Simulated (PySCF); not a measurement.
Job file and geometry (Å, from GFN2-xTB) of an NMR shielding run on `CC[CH2][GeH]([F])[F]`, C₃H₈F₂Ge, GIAO PBE0/pcSseg-1 NMR shielding, non-relativistic, gas phase in PySCF 2.14.0, density-fitted response routines; density fitting, a coarse starting grid and PySCF grid level 2 are the driver's defaults:

```
$ OMP_NUM_THREADS=1 python probes_run.py task.json out

{"job": {"kind": "nmr", "xc": "PBE0", "basis": "pcSseg-1"}, "charge": 0, "multiplicity": 1}
C     -1.609397     0.415696     0.108137
C     -0.783089    -0.842783     0.331000
C      0.476515    -0.856854    -0.529419
Ge     1.780629     0.589283    -0.070108
F      1.633103     1.011077     1.619778
F      1.328984     2.100701    -0.827040
H     -2.495530     0.404233     0.737860
H     -1.921511     0.492657    -0.931599
H     -1.019737     1.298258     0.357084
H     -1.380016    -1.725285     0.084866
H     -0.506063    -0.911250     1.385624
H      0.220291    -0.734262    -1.582007
H      0.999955    -1.807350    -0.421838
H      3.275189     0.565406    -0.284503
```

Question: What does the program print?

Answer: 
```
coarse grid: 53336 points
cycle   1  E = -2394.8798807591  dE = -3.609e-01  |g| = 1.225e+00  |ddm| = 3.275e+00
cycle   2  E = -2394.6101374044  dE =  2.697e-01  |g| = 1.812e+00  |ddm| = 1.722e+00
cycle   3  E = -2395.0518796421  dE = -4.417e-01  |g| = 2.009e-01  |ddm| = 1.146e+00
cycle   4  E = -2395.0571953205  dE = -5.316e-03  |g| = 7.264e-02  |ddm| = 1.504e-01
cycle   5  E = -2395.0579730553  dE = -7.777e-04  |g| = 1.076e-02  |ddm| = 5.301e-02
cycle   6  E = -2395.0580009295  dE = -2.787e-05  |g| = 3.415e-03  |ddm| = 1.190e-02
cycle   7  E = -2395.0580035019  dE = -2.572e-06  |g| = 4.106e-04  |ddm| = 2.758e-03
final grid: 112848 points
cycle   8  E = -2395.0579842572  dE = -9.948e-08  |g| = 4.060e-04  |ddm| = 1.560e-03
cycle   9  E = -2395.0579842499  dE =  7.296e-09  |g| = 4.462e-04  |ddm| = 6.819e-04
cycle  10  E = -2395.0579842961  dE = -4.614e-08  |g| = 3.190e-05  |ddm| = 3.313e-04
cycle  11  E = -2395.0579842963  dE = -2.183e-10  |g| = 1.126e-05  |ddm| = 3.571e-05
converged SCF energy = -2395.0579842963

GIAO shielding tensors (ppm)
atom      isotropic    diamagn.    paramagn.     s11        s22        s33       span
  0 C      167.519     249.394     -81.875    156.152    161.417    184.989     28.837
  1 C      166.137     247.368     -81.230    157.866    169.207    171.338     13.471
  2 C      156.720     254.058     -97.339    139.685    156.059    174.415     34.730
  3 Ge    1264.815    2753.507   -1488.692   1155.039   1215.718   1423.687    268.648
  4 F      348.998     477.853    -128.855    245.336    375.028    426.631    181.295
  5 F      323.952     477.828    -153.876    230.701    356.594    384.561    153.860
  6 H       30.337      29.423       0.914     25.745     27.100     38.166     12.421
  7 H       30.656      30.863      -0.206     27.150     28.209     36.610      9.460
  8 H       30.189      31.612      -1.423     24.942     31.416     34.209      9.267
  9 H       29.940      30.173      -0.234     24.227     28.249     37.343     13.116
 10 H       29.737      31.412      -1.675     25.623     28.550     35.038      9.415
 11 H       30.218      31.532      -1.315     26.145     28.642     35.866      9.720
 12 H       29.986      30.376      -0.389     24.731     28.410     36.819     12.088
 13 H       25.489      26.239      -0.750     18.815     19.425     38.227     19.412
```

Relativistic effects, spin–orbit coupling among them, are left out; they matter for Ge and for the light atoms bonded to it.

Size and cost of the density-fitted run: 166 basis functions, 23 s wall time on 1 thread of an Arm Neoverse V1, shared host; peak memory 0.82 GiB.
